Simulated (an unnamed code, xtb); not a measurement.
PBE against PBE0 for C2H8OSi (SMILES CC[SiH2]O), multiplicity 1. Each level is taken at its own relaxed geometries (xtb for GFN2-xTB; the unnamed code for the rest; where no basis is named, def2-TZVP; DFT functionals carry a dispersion term only where D3 is named).

The structure compared is the lowest at PBE0 among those that both levels reach and that pass the checks made (modes over 15 cm⁻¹, clear bonding, no singlet with degenerate open orbitals and, where defined, T1 under 0.022 for singlets or 0.03 for open shells and <S²> within 0.1 of the pure value). Its geometry at PBE0:

```xyz
12

C     -0.7833     1.3781     0.1689
C      0.4360     0.6785    -0.4274
Si     0.3932    -1.1777    -0.2857
O      0.3352    -1.5366     1.3271
H     -1.7057     1.0620    -0.3256
H     -0.7119     2.4640     0.0674
H     -0.8878     1.1499     1.2318
H      0.5417     0.9247    -1.4908
H      1.3547     1.0303     0.0552
H     -0.8061    -1.7339    -0.9808
H      1.6006    -1.7845    -0.9187
H      0.2335    -2.4547     1.5784
```
Charge 0, spin multiplicity 1.

| quantity | GFN2-xTB | PBE | PBE0 | PBE − PBE0 |
|---|---|---|---|---|
| CC[SiH2]O (Cs) above CC[SiH2]O (C1) [another conformation, C–C–Si–O torsions 180° against 61°] (kcal/mol) | -0.5 | 0.1 | 0.1 | 0.0 |
| CC[SiH2]O (C1) above CC[SiH2]O (C1) [another conformation, C–Si–O–H torsions 80° against 175°] (kcal/mol) | 0.2 | 0.4 | 0.4 | -0.1 |
| mean C–C bond (Å) | 1.525 | 1.536 | 1.527 | +0.009 |
| mean C–H bond (Å) | 1.089 | 1.101 | 1.094 | +0.007 |
| mean C–Si bond (Å) | 1.896 | 1.874 | 1.862 | +0.012 |
| mean O–H bond (Å) | 0.953 | 0.969 | 0.957 | +0.011 |
| mean O–Si bond (Å) | 1.628 | 1.672 | 1.653 | +0.019 |
| mean Si–H bond (Å) | 1.466 | 1.503 | 1.493 | +0.010 |
| highest mode (cm⁻¹) | 3677 | 3773 | 3933 | -160 |
| harmonic zero-point energy (kcal/mol) | 59.43 | 58.66 | 60.51 | -1.85 |

Energy differences are electronic, without zero-point terms. The ab initio and DFT runs are restricted. Only some starts were tried; other isomers or loose complexes may lie lower. Modes are matched by rank, not by symmetry. 

PBE0 is itself an approximate functional, so these are differences between two approximations. Differences are taken before rounding.
Bonds are judged by distance (1.2 times the sum of covalent radii, 1.32 for bridging hydrogen, 1.5 where pieces are held stiffly; atoms across a flat four-ring of two O, N, S or halogen bridges, and doubly bridged s-block atoms, are not joined).
